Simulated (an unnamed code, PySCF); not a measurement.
Gas-phase reaction R1 → P1 + P2, each structure at its B3LYP-D3(BJ)/def2-TZVP stationary point, reached from a drawn start (curvature not checked).
R1, H4O4V (SMILES [OH][V]([OH])([OH])[OH]) (charge 0, multiplicity 2):
```xyz
9

V      0.000     0.000    -0.002
O      0.918     1.121     1.043
H      1.682     0.802     1.539
O      1.134    -1.098    -0.839
H      0.819    -1.940    -1.190
O     -0.926     0.933    -1.211
H     -0.534     1.715    -1.619
O     -1.126    -0.958     1.001
H     -1.969    -0.576     1.278
```
P1, H3O3V (SMILES [OH][V]([OH])[OH]) (charge 0, multiplicity 3):
```xyz
7

V     -0.0686    -0.0721    -0.1828
O      1.7271    -0.3105    -0.1179
H      2.2315    -0.3123     0.7032
O     -0.6093     1.6317    -0.0061
H     -0.2413     2.4520    -0.3450
O     -1.0911    -1.5354    -0.1697
H     -1.9483    -1.8533     0.1184
```
P2: OH (SMILES [OH]), charge 0, multiplicity 2.

| level | reaction energy (kcal/mol) | cost |
|---|---|---|
| HF/def2-SVP | 19.73 | - |
| HF/def2-TZVPP | 25.99 | - |
| HF/def2-QZVPP | 25.69 | - |
| SVWN5/def2-TZVPP | 124.76 | ×1 |
| PBE/def2-TZVPP | 104.57 | ×1 |
| PBE-D3(BJ)/def2-TZVPP | 105.75 | ×1 |
| PBE-D4/def2-TZVPP | 105.73 | ×1 |
| BLYP/def2-TZVPP | 99.85 | ×1 |
| BLYP-D3(BJ)/def2-TZVPP | 102.37 | ×1 |
| BLYP-D4/def2-TZVPP | 102.36 | ×1 |
| revPBE/def2-TZVPP | 97.80 | ×1 |
| revPBE-D3(BJ)/def2-TZVPP | 100.56 | ×1 |
| revPBE-D4/def2-TZVPP | 101.15 | ×1 |
| r2SCAN/def2-TZVPP | 100.11 | ×2 |
| r2SCAN-D3(BJ)/def2-TZVPP | 100.46 | ×2 |
| r2SCAN-D4/def2-TZVPP | 100.42 | ×2 |
| B97M-V/def2-TZVPP | 97.58 | ×4 |
| B3LYP/def2-TZVPP | 90.81 | ×2 |
| B3LYP-D3(BJ)/def2-TZVPP | 92.89 | ×2 |
| PBE0-D3(BJ)/def2-TZVPP | 91.37 | ×2 |
| PBE0-D4/def2-TZVPP | 91.30 | ×2 |
| BHLYP/def2-TZVPP | 72.54 | ×4 |
| M06-2X/def2-TZVPP | 81.27 | - |
| CAM-B3LYP/def2-TZVPP | 89.04 | ×3 |
| CAM-B3LYP-D3(BJ)/def2-TZVPP | 90.02 | ×3 |
| CAM-B3LYP-D4/def2-TZVPP | 90.03 | ×3 |
| wB97X-V/def2-TZVPP | 90.63 | ×9 |
| wB97M-V/def2-TZVPP | 90.33 | ×10 |
| B2PLYP/def2-TZVPP | 95.21 | ×5 |
| B2PLYP-D3(BJ)/def2-TZVPP | 96.22 | ×5 |
| B2PLYP-D4/def2-TZVPP | 96.02 | ×5 |
| MP2/def2-SVP | 97.66 | - |
| MP2/def2-TZVPP | 100.94 | - |
| MP2/def2-QZVPP | 101.23 | ×9 |
| SCS-MP2/def2-SVP | 90.88 | - |
| SCS-MP2/def2-QZVPP | 96.10 | - |
| CCSD/def2-SVP | 74.12 | - |
| CCSD/def2-TZVPP | 78.06 | - |
| CCSD(T)/def2-TZVPP | 89.73 | ×200* |
| MP2/CBS(def2-TZVPP, def2-QZVPP) + ΔCCSD(T)/def2-TZVPP | 90.44 | ×200* |

P less R. No zero-point or thermal terms; open shells are unrestricted; no spin–orbit coupling. One arrangement of each flexible species, with no search for the lowest. The spin states of the d-block species are the ones drawn and need not be the lowest.

Frozen-core correlation throughout. CBS(a, b) extrapolates the correlation energy as X⁻³ and adds the Hartree–Fock energy of set b.

Doubts at one or more of the structures used: T1 above 0.05 (CCSD/def2-SVP).

Run with the unnamed code; PySCF for M06-2X and the D3/D4 terms. Each number belongs to the level named beside it.

Costs are rough ratios of core time to PBE/def2-TZVPP (about 40 s over the structures, on one shared machine); a dash marks a level with no comparable run of its own. A star marks coupled-cluster runs past 200 virtual orbitals, where the program's memory plan changes under this machine's limit, so their costs aren't comparable with smaller runs.
